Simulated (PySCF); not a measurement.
Intended: C$_{4}$H$_{10}$AlO (SMILES [CH3][Al+][O]C(C)C), charge +1, singlet, at a GFN2-xTB geometry (such geometries of metal compounds can be far from the true shape), CASSCF(6,7)/STO-3G (PySCF).

Here is a job for PySCF.
```python
from pyscf import gto, scf, mcscf
import numpy

mol = gto.M(
    atom='''
Al   -0.108895    0.571394    1.337179
C     0.032116    1.183632    3.199243
H    -0.267825    0.370871    3.871765
H    -0.629343    2.046584    3.345672
H     1.068657    1.473858    3.408857
O    -0.275672    0.100965   -0.189199
C    -0.293284   -0.401610   -1.552106
C    -0.339141   -1.915668   -1.496014
C     0.934003    0.128947   -2.266277
H    -1.206293   -0.004616   -2.007122
H     0.564225   -2.303433   -1.028167
H    -0.412124   -2.316882   -2.503454
H    -1.205410   -2.248835   -0.927518
H     0.950891    1.216729   -2.236191
H     1.838500   -0.254257   -1.796789
H     0.917569   -0.187670   -3.305865
''',
    basis='sto-3g',
    charge=1,
    spin=0,
    verbose=3,
)

mf = scf.RHF(mol)
mf.kernel()
mc = mcscf.CASSCF(mf, 45, 6)
mc.fix_spin_(ss=0.0)
mc.kernel()
occ = numpy.linalg.eigvalsh(mc.fcisolver.make_rdm1(mc.ci, mc.ncas, mc.nelecas))[::-1]
ss = mc.fcisolver.spin_square(mc.ci, mc.ncas, mc.nelecas)[0]
print('natural occupations', occ.round(4), ' <S^2>', round(ss, 4))
```

Output, abridged:

```
converged SCF energy = -468.215863226387
Traceback (most recent call last):
  File "input.py", line 33, in <module>
  File "site-packages/pyscf/mcscf/mc1step.py", line 870, in kernel
  File "site-packages/pyscf/mcscf/casci.py", line 878, in check_sanity
AssertionError
```

Task: What went wrong, and how is it mended?

Result: The active space reaches past the basis. The run stops with an error: `AssertionError`. Mend: 7 orbitals.
```diff
 mf.kernel()
-mc = mcscf.CASSCF(mf, 45, 6)
+mc = mcscf.CASSCF(mf, 7, 6)
 mc.fix_spin_(ss=0.0)
```
The mended run converges to -468.26373 Eh.
